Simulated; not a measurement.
Values are calculated unless marked as measured or tabulated.
Problem. Species: Np4+. Configuration: [Rn] 5f3. Code: a radial shooting solver on a logarithmic mesh with Libxc functionals. Model: Dirac Kohn-Sham, PBE, spin-unpolarised, spherical densities, point nucleus; open shells are shared between the two j in proportion to 2j + 1. Some entries of the table are withheld. Estimate them.

| orbital | occ. | eigenvalue (hartree) | <1/r> (bohr^-1) |
|---|---|---|---|
| 1s1/2 | 2 | -4372.364 | 125.5 |
| 2s1/2 | 2 | -821.0962 | 31.79 |
| 2p1/2 | 2 | (1) | 31.66 |
| 2p3/2 | 4 | (2) | 23.07 |
| 3s1/2 | 2 | -209.1088 | (3) |
| 3p1/2 | 2 | -195.8570 | 11.43 |
| 3p3/2 | 4 | -161.5297 | 9.158 |
| 3d3/2 | 4 | -140.7402 | 9.062 |
| 3d5/2 | 6 | -133.8229 | 8.609 |
| 4s1/2 | 2 | (4) | 4.946 |
| 4p1/2 | 2 | (5) | 4.829 |
| 4p3/2 | 4 | (6) | 4.049 |
| 4d3/2 | 4 | -30.29111 | 3.870 |
| 4d5/2 | 6 | -28.64270 | 3.712 |
| 4f5/2 | 6 | -16.20138 | (7) |
| 4f7/2 | 8 | -15.76770 | (8) |
| 5s1/2 | 2 | -13.36181 | 2.201 |
| 5p1/2 | 2 | -11.02362 | 2.088 |
| 5p3/2 | 4 | -8.86109 | 1.799 |
| 5d3/2 | 4 | -5.44363 | 1.580 |
| 5d5/2 | 6 | -5.12024 | 1.521 |
| 6s1/2 | 2 | -3.18138 | 0.9467 |
| 6p1/2 | 2 | -2.47713 | 0.8498 |
| 6p3/2 | 4 | -2.08574 | 0.7378 |
| 5f5/2 | 1.28571 | -1.53733 | 1.036 |
| 5f7/2 | 1.71429 | -1.49675 | 1.014 |

Solution. 
(1) 2p1/2 eigenvalue (hartree): -791.8231
(2) 2p3/2 eigenvalue (hartree): -643.2787
(3) 3s1/2 <1/r> (bohr^-1): 11.54
(4) 4s1/2 eigenvalue (hartree): -54.73433
(5) 4p1/2 eigenvalue (hartree): -48.75449
(6) 4p3/2 eigenvalue (hartree): -39.75505
(7) 4f5/2 <1/r> (bohr^-1): 3.449
(8) 4f7/2 <1/r> (bohr^-1): 3.389

Run time: the calculation behind this took 0.28 s (wall time) on one thread (processor not recorded).
